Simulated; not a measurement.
Correlation energies from several functionals, in hartree. Species: Mn+ [Ar] 3d5 4s1; Pa26+ [Kr] 4d10 4f14 5s2 5p3. All-electron calculation, non-relativistic Kohn-Sham, PBE, spin-polarised, spherical densities, point nucleus. Program: a radial shooting solver on a logarithmic mesh with Libxc functionals. Every spin shell is full or empty, so the densities are truly spherical. Functionals are evaluated on that one density, not self-consistently.

functional       Mn+    Pa26+
PW92         -1.9974  -7.7049
PZ           -1.9857  -7.7177
Wigner       -1.1265  -3.5379
Chachiyo     -1.9588  -7.6392
P86          -1.1490  -4.9130
AM05         -1.8327  -7.2749
TPSS         -1.0152  -4.2827
SCAN         -1.0188  -4.3194
Tao-Mo      -0.95511  -4.1974

Time and hardware: of two timed runs behind this, the shorter took 0.23 s of wall time and the longer 0.35 s, on one thread (processor not recorded).
